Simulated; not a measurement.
**One elementary step**

Start structure (CH$_{6}$F$_{2}$OSi, singlet), relaxed at PBE0-D4/def2-TZVP:

```json
{"atom": "Si1", "x (Å)": "-0.6687", "y (Å)": "1.0719", "z (Å)": "-1.4816"}
{"atom": "H2", "x (Å)": "0.1394", "y (Å)": "2.0569", "z (Å)": "-0.7493"}
{"atom": "F3", "x (Å)": "0.2560", "y (Å)": "-0.0114", "z (Å)": "-2.1958"}
{"atom": "F4", "x (Å)": "-1.6834", "y (Å)": "0.3263", "z (Å)": "-0.5127"}
{"atom": "H5", "x (Å)": "-1.4873", "y (Å)": "1.6775", "z (Å)": "-2.5537"}
{"atom": "H6", "x (Å)": "1.3350", "y (Å)": "-0.8685", "z (Å)": "-0.1459"}
{"atom": "O7", "x (Å)": "1.0252", "y (Å)": "-0.2179", "z (Å)": "0.4889"}
{"atom": "C8", "x (Å)": "0.3998", "y (Å)": "-0.8896", "z (Å)": "1.5631"}
{"atom": "H9", "x (Å)": "-0.4683", "y (Å)": "-1.4710", "z (Å)": "1.2355"}
{"atom": "H10", "x (Å)": "1.0976", "y (Å)": "-1.5486", "z (Å)": "2.0917"}
{"atom": "H11", "x (Å)": "0.0549", "y (Å)": "-0.1257", "z (Å)": "2.2598"}
```

The step: SiH₂F₂ ([F][SiH2][F]) + CH₄O ([CH3][OH]) → CH₄F₂OSi ([CH3][O][SiH]([F])[F]) + H₂; bonds formed: Si1–O7, H2–H6; bonds broken: Si1–H2, H6–O7. Computed with an electronic-structure code (basis: def2-TZVPP and def2-QZVPP); correlated methods freeze the cores. Extrapolation: Hartree–Fock as exp(−7.88 √X), correlation as X^−2.97. Energies below are by CCSD(T) at an estimated basis limit (MP2 extrapolated from triple and quadruple zeta, plus CCSD(T) − MP2 in triple zeta).

Q: What are the electronic barrier and the energy of the step, from the start structure to the end structure? (To be estimated.)

A: The calculation gives: Barrier 31.28 kcal/mol; step energy -22.12 kcal/mol (downhill); reverse barrier, their difference, 53.40 kcal/mol. Barrier and step energy count from the start structure, the reverse barrier from the end structure.

The saddle point: One imaginary mode of 1242i cm⁻¹.
| pair | start (Å) | saddle (Å) | end (Å) |
| --- | --- | --- | --- |
| Si1–O7 | 2.90 | 1.78 | 1.61 |
| H2–H6 | 3.22 | 1.15 | 0.75 |
| Si1–H2 | 1.47 | 1.72 | 4.61 |
| H6–O7 | 0.96 | 1.12 | 2.60 |

Zero-point energy (harmonic, PBE0-D4): ZPE is 47.67 kcal/mol at the start and 45.41 kcal/mol at the saddle, so the barrier goes from 31.28 to 29.02 kcal/mol.

T1 diagnostic: at most 0.012.

Labels in which every atom is bracketed show which atoms are joined, not bond orders.

For scale, one of the runs: CCSD(T)/def2-TZVPP, 250 basis functions, launched by `dft run in.yaml --threads 8 --pin off --events-out ev --progress --plain --max-ram 19148MiB`. The run took 29 s on 8 CPU threads of an Intel Xeon 6975P-C (shared host), with 6 GiB of host memory at its peak.
